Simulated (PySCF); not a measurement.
Bonds: Al1-C2 2.087 Å, Al1-F8 1.666 Å, Al1-F9 1.667 Å, Al1-F10 1.666 Å, C2-N3 1.156 Å, N3-C4 1.408 Å. C4 carries H5, H6, H7.

Method: coordinates at the PBE0-D3(BJ)/def2-SVP level, shielding tensors at B3LYP/pcSseg-1 (pcSseg-2 on Al) (GIAO), in PySCF (fast rotation and ring inversion assumed for equivalent nuclei, one conformer, isolated molecule, relativity neglected).

Shifts are taken against calculated references (same method and geometry level): 13C and 1H against TMS; 27Al vs [Al(H2O)6]3+; NH3 for 15N; CFCl3 for 19F.

| atoms | nucleus | count | δ (ppm) |
| --- | --- | --- | --- |
| Al1 | 27Al | 1 | 60.3 |
| H5/H6/H7 | 1H | 3 | 3.41 |
| C2 | 13C | 1 | ? |
| F8/F9/F10 | 19F | 3 | -177.5 |
| C4 | 13C | 1 | ? |
| N3 | 15N | 1 | 179.1 |

Problem. Estimate the values marked ?.

Solution. 
- C2: 141.9 ppm, carbon bonded to Al, N
- C4: 26.1 ppm, carbon bonded to N, 3 H

Shifts are as computed, not scaled to solution data. Of 1211 compounds with measured shifts, 218 miss one by over three times the rms of a fit or turn the order of signals round; such compounds aren't used in these exercises. Unscaled 19F shifts against computed CFCl3 carry errors that often reach 10 to 50 ppm. Experimental scales use liquid or dissolved standards, which lie at an offset from isolated NH3 (liquid NH3: subtract about 20 ppm). Unscaled 15N shifts of sp2 nitrogen come out 20 to 40 ppm too high even then.

The B3LYP/pcSseg-1 Al:pcSseg-2 NMR shielding run behind this (10 atoms in its input) took 13 s of wall time on one thread of Arm Neoverse V1, with a peak memory of 0.88 GiB. The host was shared, so the time is rough.
